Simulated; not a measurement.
# Reading a saddle point

A first-order saddle point of CH₇FOSi, singlet, PBE0-D4/def2-TZVP, with one imaginary mode of 1039i cm⁻¹:

Si1  (-0.630, 0.889, 0.137)
F2  (1.340, 0.790, 0.392)
O3  (-0.645, -0.606, -0.497)
C4  (0.205, -1.689, -0.186)
H5  (-1.838, 1.436, -0.533)
H6  (-0.772, 1.074, 1.595)
H7  (0.921, 1.782, -0.115)
H8  (0.155, 2.274, -0.464)
H9  (-0.143, -2.554, -0.752)
H10  (0.170, -1.928, 0.881)
H11  (1.238, -1.467, -0.459)
(Å)

Basis: def2-TZVPP and def2-QZVPP; cores frozen in the correlated methods. Extrapolation: Hartree–Fock as exp(−7.88 √X), correlation as X^−2.97.

Q: Which contacts change along the imaginary mode, and what lies on either side? (Judge from chemistry; the calculation decides.)

A: Computed: The step is CH₅FOSi ([CH3][O][SiH2][F]) + H₂ → CH₆OSi ([CH3][O][SiH3]) + HF, with the molecules in contact on both sides. Shortening one way: Si1–H8, F2–H7; lengthening the same way: Si1–F2, H7–H8.
```tsv
pair	one side (Å)	saddle (Å)	other side (Å)
Si1–H8	4.37	1.70	1.50
F2–H7	2.63	1.19	0.93
Si1–F2	1.60	1.99	3.61
H7–H8	0.75	0.98	1.67
```

Q: Which side is lower, and how far does the saddle lie above each? (An estimate is asked for; the value comes from the calculation.)

A: The calculation gives: The side with Si1–F2, H7–H8 short is lower by 128.6 kJ/mol; the saddle lies 257.3 kJ/mol above it and 128.7 kJ/mol above the other (CCSD(T) at an estimated basis limit (MP2 extrapolated from triple and quadruple zeta, plus CCSD(T) − MP2 in triple zeta); electronic energies).

No T1 diagnostic of these runs exceeds 0.013.

Labels in which every atom is bracketed show which atoms are joined, not bond orders.

For scale, one of the runs: CCSD(T)/def2-TZVPP, 233 basis functions, launched by `dft run in.yaml --threads 4 --pin off --events-out ev --progress --plain --max-ram 9574MiB`. The run took 92 s on 4 CPU threads of an Arm Neoverse V1 (shared host), with 4.2 GiB of host memory at its peak.
